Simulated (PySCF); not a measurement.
H2OSi. Atoms are numbered in the order given.

```xyz
4

Si     0.0000     0.0000     0.4357
O      0.0000     0.0000    -1.0792
H      0.0000    -1.2263     1.2671
H      0.0000     1.2263     1.2671
```
Charge 0, spin multiplicity 1.

The structure is a stationary point at ωB97X-D3(BJ)/def2-TZVP.

Computed with PBE/def2-TZVPD in PySCF.

Mulliken values depend strongly on the basis, most of all with diffuse functions as here. Atomic charges (e):

```
atom    IAO  Mulliken  meta-Löwdin
----  -----  --------  -----------
Si1    1.03      0.33         0.92
O2    -0.75     -0.35        -0.72
H3    -0.14      0.01        -0.10
H4    -0.14      0.01        -0.10
```
